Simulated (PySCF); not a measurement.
A homologous series of growing length: n-germane amino/cyano. Gas-phase values, no solvent. One relaxed conformer stands for each flexible species; it need not be the lowest. Strings in code marks are SMILES.

The HOMO from two functionals at the same geometries (PBE0-D3(BJ)/def2-SVP), both in PySCF: PBE-D3(BJ)/def2-TZVP and PBE0-D4/def2-TZVP. 

```tsv
species	PBE-D3(BJ)/def2-TZVP (eV)
n = 1 (`N#[C][GeH2][NH2]`)	-6.57
n = 2 (`[C]([GeH2][GeH2][NH2])#N`)	-6.35
n = 3 (`N#[C][GeH2][GeH2][GeH2][NH2]`)	-6.25
n = 4 (`N#[C][GeH2][GeH2][GeH2][GeH2][NH2]`)	-6.16
n = 5 (`[C]([GeH2][GeH2][GeH2][GeH2][GeH2][NH2])#N`)	-6.10
```

### Question
What does PBE0-D4/def2-TZVP give for each?

### Answer

- n = 1 (`N#[C][GeH2][NH2]`): -8.05
- n = 2 (`[C]([GeH2][GeH2][NH2])#N`): -7.74
- n = 3 (`N#[C][GeH2][GeH2][GeH2][NH2]`): -7.64
- n = 4 (`N#[C][GeH2][GeH2][GeH2][GeH2][NH2]`): -7.52
- n = 5 (`[C]([GeH2][GeH2][GeH2][GeH2][GeH2][NH2])#N`): -7.42
Over these rows, drawn at random from the members with no instability flagged (it was tested for open shells, ions and some series alone), PBE minus PBE0-D4: mean +1.39 eV, from +1.32 eV to +1.48 eV.
